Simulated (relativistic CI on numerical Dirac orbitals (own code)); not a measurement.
Inner-shell lines of Mt XCVIII

Method of calculation: Dirac-Coulomb-Breit CI, orbitals from a KLI potential per configuration, QED by a radiative potential, valence Slater integrals scaled by 0.9 (own radial code, finite nucleus).

Configurations in the expansion (outside the closed core 1s2 2s2): 2p6 3s2, 2p5 3s2 3d, 2p5 3s2 4s, 2p5 3s2 4d, 2p5 3s 3p 3d, 2p6 3s 3p, 2p5 3s 3p 4s. Levels of other configurations are missing.

The table holds the strongest lines. The upper levels have an inner-shell vacancy. Auger decay, open to those above the ionisation limit, is not computed, and radiative decays to configurations outside the model are missing too. Absolute energies can be off by a few tenths of a per cent, and at this charge the scaling can make term splittings too narrow, so close lines can change order. LS names give the leading component, which can be well under half, for lower levels too. Brackets number the levels in order of energy.

| E (eV) | Upper | Lower | A (s⁻¹) | gA (s⁻¹) |
| --- | --- | --- | --- | --- |
| 20556.5 | 2p5 3s 3p 3d 3D_2 [61] | 2p6 3s 3p 1P°_1 [5] | 9.99e+14 | 5.00e+15 |
| 21082.5 | 2p5 3s 3p 3d 3P_2 [91] | 2p6 3s 3p 1P°_1 [5] | 9.80e+14 | 4.90e+15 |
| 21090.0 | 2p5 3s 3p 3d 3D_3 [81] | 2p6 3s 3p 3P°_2 [4] | 3.96e+15 | 2.77e+16 |
| 21091.4 | 2p5 3s 3p 3d 3P_1 [38] | 2p6 3s 3p 3P°_0 [2] | 1.20e+16 | 3.59e+16 |
| 21092.0 | 2p5 3s 3p 3d 3D_2 [41] | 2p6 3s 3p 3P°_1 [3] | 1.36e+16 | 6.82e+16 |
| 21095.5 | 2p5 3s 3p 3d 3P_0 [42] | 2p6 3s 3p 3P°_1 [3] | 1.36e+16 | 1.36e+16 |
| 21097.0 | 2p5 3s 3p 3d 3D_1 [43] | 2p6 3s 3p 3P°_1 [3] | 1.25e+16 | 3.75e+16 |
| 21099.5 | 2p5 3s 3p 3d 3D_3 [82] | 2p6 3s 3p 3P°_2 [4] | 6.90e+15 | 4.83e+16 |
| 21100.0 | 2p5 3s 3p 3d 3P_1 [83] | 2p6 3s 3p 3P°_2 [4] | 2.62e+15 | 7.87e+15 |
| 21104.3 | 2p5 3s2 3d 1P°_1 [27] | 2p6 3s2 1S_0 [1] | 1.36e+16 | 4.08e+16 |
| 21107.9 | 2p5 3s 3p 3d 3D_2 [84] | 2p6 3s 3p 3P°_2 [4] | 1.43e+15 | 7.13e+15 |
| 21108.5 | 2p5 3s 3p 3d 1D_2 [93] | 2p6 3s 3p 1P°_1 [5] | 9.46e+15 | 4.73e+16 |
| 21116.2 | 2p5 3s 3p 3d 1P_1 [94] | 2p6 3s 3p 1P°_1 [5] | 1.34e+16 | 4.01e+16 |
| 21117.0 | 2p5 3s 3p 3d 1S_0 [95] | 2p6 3s 3p 1P°_1 [5] | 1.37e+16 | 1.37e+16 |
| 21121.2 | 2p5 3s 3p 3d 3P_2 [88] | 2p6 3s 3p 3P°_2 [4] | 1.07e+16 | 5.37e+16 |
| 21124.1 | 2p5 3s 3p 3d 3P_1 [89] | 2p6 3s 3p 3P°_2 [4] | 8.07e+15 | 2.42e+16 |
| 21134.6 | 2p5 3s 3p 3d 3D_3 [90] | 2p6 3s 3p 3P°_2 [4] | 1.05e+15 | 7.38e+15 |
| 21140.5 | 2p5 3s 3p 3d 1P_1 [92] | 2p6 3s 3p 3P°_2 [4] | 2.76e+15 | 8.27e+15 |
| 21149.9 | 2p5 3s 3p 3d 1D_2 [97] | 2p6 3s 3p 1P°_1 [5] | 2.24e+15 | 1.12e+16 |
| 21184.3 | 2p5 3s 3p 3d 3D_3 [96] | 2p6 3s 3p 3P°_2 [4] | 7.82e+14 | 5.47e+15 |
| 27652.4 | 2p5 3s2 4d 1P°_1 [115] | 2p6 3s2 1S_0 [1] | 4.62e+15 | 1.39e+16 |
| 29948.8 | 2p5 3s 3p 3d 3D_2 [135] | 2p6 3s 3p 3P°_1 [3] | 7.20e+15 | 3.60e+16 |
| 29952.7 | 2p5 3s 3p 3d 3D_1 [134] | 2p6 3s 3p 3P°_0 [2] | 6.60e+15 | 1.98e+16 |
| 29973.9 | 2p5 3s 3p 3d 3P_0 [136] | 2p6 3s 3p 3P°_1 [3] | 9.64e+15 | 9.64e+15 |
| 29975.5 | 2p5 3s 3p 3d 3P_1 [137] | 2p6 3s 3p 3P°_1 [3] | 7.03e+15 | 2.11e+16 |
| 29987.6 | 2p5 3s2 3d 3D°_1 [131] | 2p6 3s2 1S_0 [1] | 9.67e+15 | 2.90e+16 |
| 29988.0 | 2p5 3s 3p 3d 3P_2 [155] | 2p6 3s 3p 3P°_2 [4] | 9.37e+15 | 4.69e+16 |
| 29992.4 | 2p5 3s 3p 3d 5P_1 [156] | 2p6 3s 3p 3P°_2 [4] | 9.38e+15 | 2.81e+16 |
| 29996.1 | 2p5 3s 3p 3d 3D_1 [161] | 2p6 3s 3p 1P°_1 [5] | 8.64e+15 | 2.59e+16 |
| 29997.4 | 2p5 3s 3p 3d 3F_2 [162] | 2p6 3s 3p 1P°_1 [5] | 9.42e+15 | 4.71e+16 |
| 30001.3 | 2p5 3s 3p 3d 3P_1 [137] | 2p6 3s 3p 3P°_0 [2] | 2.33e+15 | 6.98e+15 |
| 30003.4 | 2p5 3s 3p 3d 3D_3 [157] | 2p6 3s 3p 3P°_2 [4] | 9.21e+15 | 6.44e+16 |
| 30005.6 | 2p5 3s 3p 3d 3P_0 [163] | 2p6 3s 3p 1P°_1 [5] | 9.68e+15 | 9.68e+15 |
| 30037.1 | 2p5 3s 3p 3d 3D_2 [139] | 2p6 3s 3p 3P°_1 [3] | 2.32e+15 | 1.16e+16 |
| 36850.0 | 2p5 3s2 4d 3D°_1 [189] | 2p6 3s2 1S_0 [1] | 3.84e+15 | 1.15e+16 |

Timing: the calculation behind this needed 0.62 s on one thread (processor not recorded).
